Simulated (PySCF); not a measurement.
Isomers of C4H10N2SSi, mass 146.033 u with the commonest isotopes. Level of theory: PBE0/pcSseg-1 in PySCF (dipole) on a GFN2-xTB geometry, gas phase. One conformer each, none proved a minimum here; rigid rotors.

Question: Order these by rotational constant A, smallest first.
A. `[H]/[N:1]=[CH:2]/[C:3](=[N:4]\[H])[CH2:5][CH2:6][S:7][SiH3:8]` with N1–C2–C3–N4 174°, C2–C3–C5–C6 -178°, C3–C5–C6–S7 73°, C5–C6–S7–Si8 -90°
B. `[CH3:1][N:2]([CH2:3][CH2:4][C:5]#[N:6])[SiH2:7][SH:8]` with C1–N2–C3–C4 79°, N2–C3–C4–C5 -177°, C1–N2–Si7–S8 177°, N2–Si7–S8–H -173°
C. `[H]/[N:4]=[C:3](\[N:2]=[CH2:1])[CH2:5][CH2:6][S:7][SiH3:8]` with C1–N2–C3–N4 87°, N2–C3–C5–C6 -176°, C3–C5–C6–S7 76°, C5–C6–S7–Si8 -88°

Answer: B (1863 MHz), A (2633 MHz), C (2717 MHz).

Question: Order these by out-of-plane moment Σ m c² = (Ia + Ib − Ic)/2, largest first.
A. `[H]/[N:4]=[C:3](\[N:2]=[CH2:1])[CH2:5][CH2:6][S:7][SiH3:8]` with C1–N2–C3–N4 87°, N2–C3–C5–C6 -176°, C3–C5–C6–S7 76°, C5–C6–S7–Si8 -88°
B. `[CH3:1][N:2]([CH2:3][CH2:4][C:5]#[N:6])[SiH2:7][SH:8]` with C1–N2–C3–C4 79°, N2–C3–C4–C5 -177°, C1–N2–Si7–S8 177°, N2–Si7–S8–H -173°
C. `[H]/[N:1]=[CH:2]/[C:3](=[N:4]\[H])[CH2:5][CH2:6][S:7][SiH3:8]` with N1–C2–C3–N4 174°, C2–C3–C5–C6 -178°, C3–C5–C6–S7 73°, C5–C6–S7–Si8 -90°

Answer: C (35.76 u·Å²), A (29.05 u·Å²), B (27.29 u·Å²).

Question: Order these by dipole moment, largest first.
A. `[H]/[N:1]=[CH:2]/[C:3](=[N:4]\[H])[CH2:5][CH2:6][S:7][SiH3:8]` with N1–C2–C3–N4 174°, C2–C3–C5–C6 -178°, C3–C5–C6–S7 73°, C5–C6–S7–Si8 -90°
B. `[CH3:1][N:2]([CH2:3][CH2:4][C:5]#[N:6])[SiH2:7][SH:8]` with C1–N2–C3–C4 79°, N2–C3–C4–C5 -177°, C1–N2–Si7–S8 177°, N2–Si7–S8–H -173°
C. `[H]/[N:4]=[C:3](\[N:2]=[CH2:1])[CH2:5][CH2:6][S:7][SiH3:8]` with C1–N2–C3–N4 87°, N2–C3–C5–C6 -176°, C3–C5–C6–S7 76°, C5–C6–S7–Si8 -88°

Answer: C (5.84 D), B (5.28 D), A (4.80 D).

```json
{"SMILES": "[H]/N=C(/CCS[SiH3])N=C", "point group": "C1", "Ia (u·Å²)": "185.99", "Ib (u·Å²)": "604.21", "Ic (u·Å²)": "732.10", "κ": "-0.86", "μa (D)": "5.60", "μb (D)": "0.02", "μc (D)": "1.64"}
{"SMILES": "CN(CCC#N)[SiH2]S", "point group": "C1", "Ia (u·Å²)": "271.34", "Ib (u·Å²)": "595.12", "Ic (u·Å²)": "811.89", "κ": "-0.63", "μa (D)": "3.87", "μb (D)": "3.30", "μc (D)": "1.40"}
{"SMILES": "[H]/N=C(\\C=N\\[H])CCS[SiH3]", "point group": "C1", "Ia (u·Å²)": "191.93", "Ib (u·Å²)": "602.63", "Ic (u·Å²)": "723.05", "κ": "-0.86", "μa (D)": "4.17", "μb (D)": "2.27", "μc (D)": "0.72"}
```

Time and hardware: 3 timed runs behind this (PBE0/pcSseg-1 NMR shielding; inputs of 18 atoms) took 34 to 84 s of wall time each, on one thread of Intel Xeon Platinum 8488C or Intel Xeon at 2.5 GHz. The hosts were shared with other jobs, which can slow a run.
